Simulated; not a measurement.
All-electron atom: Eu20+ in [Kr] 4d7.

All-electron calculation, Dirac Kohn-Sham, LDA (Slater exchange, Perdew-Wang correlation), spin-unpolarised, spherical densities, finite nucleus; open shells fill j = l - 1/2 first; Fermi nuclear charge, rms radius 5.1115 fm. Program: a radial shooting solver on a logarithmic mesh with Libxc functionals.

Energy parts (eV):
| part | energy |
|---|---|
| total | -290848.83 |
| kinetic | 316531.07 |
| electron-nucleus | -690360.65 |
| Hartree | 88842.91 |
| exchange-correlation | -5862.17 |

Orbitals (lengths in bohr, moments of r in powers of bohr; r(90%) holds 90 % of the orbital's charge):
orbital,occ.,eigenvalue (eV),r(90%),<1/r>,small-component weight
1s1/2,2,-48805.42,0.0404,70.16,5.49e-02
2s1/2,2,-8463.161,0.147,16.71,1.21e-02
2p1/2,2,-8060.288,0.130,16.70,1.21e-02
2p3/2,4,-7413.107,0.139,14.82,1.13e-02
3s1/2,2,-2277.026,0.365,6.098,3.83e-03
3p1/2,2,-2103.081,0.358,6.018,3.78e-03
3p3/2,4,-1970.272,0.375,5.544,3.54e-03
3d3/2,4,-1668.753,0.347,5.421,3.42e-03
3d5/2,6,-1639.790,0.352,5.303,3.35e-03
4s1/2,2,-837.8918,0.768,2.689,1.36e-03
4p1/2,2,-768.5737,0.784,2.606,1.30e-03
4p3/2,4,-734.4490,0.815,2.454,1.23e-03
4d3/2,4,-618.7993,0.847,2.302,1.11e-03
4d5/2,3,-611.9744,0.856,2.266,1.09e-03
5s1/2,0,-419.9637,1.40,1.409,5.90e-04
5p1/2,0,-390.8678,1.45,1.361,5.63e-04
5p3/2,0,-378.9407,1.49,1.305,5.42e-04

The highest occupied level is 4d5/2 at -611.97 eV. For comparison, the ionisation energy in NIST's Atomic Spectra Database is 630 eV (theoretical). In exact Kohn-Sham theory the highest level is minus the ionisation energy, but local and semilocal functionals leave it too shallow, through self-interaction and a potential that decays too fast; potentials with the right tail come closer.

Beside tabulated values, note that spin-unpolarised runs miss the spin-polarisation part of the exchange energy of open shells.

The calculation behind this needed 0.15 s (wall time) on one thread of Intel Xeon Platinum 8259CL. The host was shared with other jobs, which can slow a run.
